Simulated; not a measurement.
Ge, charge +2, triplet (a state made from the parent by changing its charge; the spin is typed, not shown lowest); HF/def2-SVP.

The program was given this input:
Input:
```yaml
crystal:
  periodic: [false, false, false]
  atoms:
    - {symbol: Ge, position_ang: [0.00000000, 0.00000000, 0.00000000]}
basis:
  gaussian:
    orbitals: def2-SVP
hamiltonian:
  xc: hf
total_charge: 2
magnetization: {spin_polarized: false, initial_magnetization: 2}
```

The log (banner, timings and long lists left out):

```
Functional definition: HF
220 factors; integrals over basis functions are off by at most 4.1e-4 eV
mean field evaluation 1: about -56436.1073 eV, gradient 9.6e0 eV
mean field evaluation 2: about -56436.1076 eV, gradient 9.6e0 eV
mean field evaluation 4: about -56436.4428 eV, gradient 7.4e-1 eV
mean field evaluation 8: about -56436.4441 eV, gradient 6.4e-5 eV
mean field evaluation 16: about -56436.4441 eV, gradient 1.0e-2 eV
mean field -56436.44408503 eV, -2074.0010661290 hartree, gradient 6.4e-5 eV, S^2 2.000000; 3 other end points of the search recorded, 0 dependent functions left out
reference -56436.44408503 eV, -2074.0010661290 hartree; 16, 14 occupied and 16, 18 virtual orbitals, 220 factors
Total energy: -56436.44408503 eV, -2074.0010661290 hartree
```
